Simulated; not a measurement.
Values are calculated unless marked as measured or tabulated.
All-electron atom: Th+ in [Rn] 6d0.75 7s2 7d0.25 (fractional occupations, a model configuration). Level of theory: scalar-relativistic Kohn-Sham, BLYP, spin-unpolarised, spherical densities, point nucleus (a radial shooting solver on a logarithmic mesh with Libxc functionals). Some entries of the table are withheld. Estimate them.

orbital,occ.,eigenvalue (eV),<r^2> (bohr^2),<1/r> (bohr^-1)
1s,2,-110081.8,0.0002779,118.3
2s,2,-20419.81,0.004166,27.85
2p,6,-17080.79,0.003689,23.49
3s,2,-5123.993,0.02669,10.28
3p,6,-4192.282,0.02843,9.045
3d,10,-3358.957,0.02364,8.413
4s,2,-1294.397,0.1240,4.475
4p,6,-989.9481,(1),3.953
4d,10,-675.0252,(2),3.570
4f,14,-337.8268,0.1610,(3)
5s,2,-291.7365,(4),1.997
5p,6,-198.9599,0.6910,1.725
5d,10,-99.2993,0.9796,(5)
6s,2,-54.3032,2.605,0.8604
6p,6,-31.4769,3.872,0.6950
7s,2,-10.6567,15.04,0.3436
6d,0.75,-10.2216,9.083,0.4527
7d,0.25,-2.7036,74.83,0.1550

Answer. 
(1) 4p <r^2> (bohr^2): 0.1443
(2) 4d <r^2> (bohr^2): 0.1582
(3) 4f <1/r> (bohr^-1): 3.221
(4) 5s <r^2> (bohr^2): 0.5427
(5) 5d <1/r> (bohr^-1): 1.420

Timing: the calculation behind this took 0.21 s (wall time) on one thread (processor not recorded).
